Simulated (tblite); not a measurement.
Distances in Å between the heavy atoms of a computed structure (GFN2-xTB; lower triangle, same order across):
```
C1    0.00
C2    1.33  0.00
C3    2.48  1.50  0.00
C4    2.44  1.48  2.53  0.00
C5    3.60  2.50  3.02  1.39  0.00
C6    4.78  3.78  4.37  2.42  1.39  0.00
C7    5.02  4.21  5.06  2.73  2.36  1.36  0.00
C8    4.34  3.77  4.85  2.42  2.78  2.41  1.36  0.00
C9    2.99  2.48  3.69  1.39  2.40  2.78  2.35  1.39  0.00
```

Hydrogens: 2 on C1, 3 on C3, 1 on C5, 1 on C6, 1 on C8, 1 on C9.

Doublet state.

(1) Read off the bonds between heavy atoms and their formal orders.

(2) Write the SMILES.

(3) Which rings does it hold (smallest set)?

(4) Describe the place of each heavy atom.

Results:

(1) C1–C2 (double); C2–C3 (single); C2–C4 (single); C4–C5 (aromatic); C5–C6 (aromatic); C6–C7 (aromatic); C7–C8 (aromatic); C8–C9 (aromatic); C4–C9 (aromatic). The orders are those of one drawing; other resonance forms can be drawn.

(2) `C=C(C)c1cc[c]cc1`, C9H9.

(3) C4–C5–C6–C7–C8–C9 (6 members, 0.00 Å rms from planarity).

(4) C1: carbon bonded to C and 2 H; C2: carbon bonded to 3 C; C3: carbon bonded to C and 3 H; C4: carbon bonded to 3 C; C5/C9: carbon bonded to 2 C and H; C6/C8: carbon bonded to 2 C and H; C7: carbon bonded to 2 C.

Shape of the structure used: `[CH2:1]=[C:2]([CH3:3])[c:4]1[cH:5][cH:6][c:7][cH:8][cH:9]1`: C1–C2–C4–C5 136°.

Timing: the GFN2-xTB geometry optimisation behind this (18 atoms in its input) took 0.23 s of wall time on one thread of AMD EPYC, with a peak memory of 0.18 GiB. The host was shared with other jobs, which can slow a run.
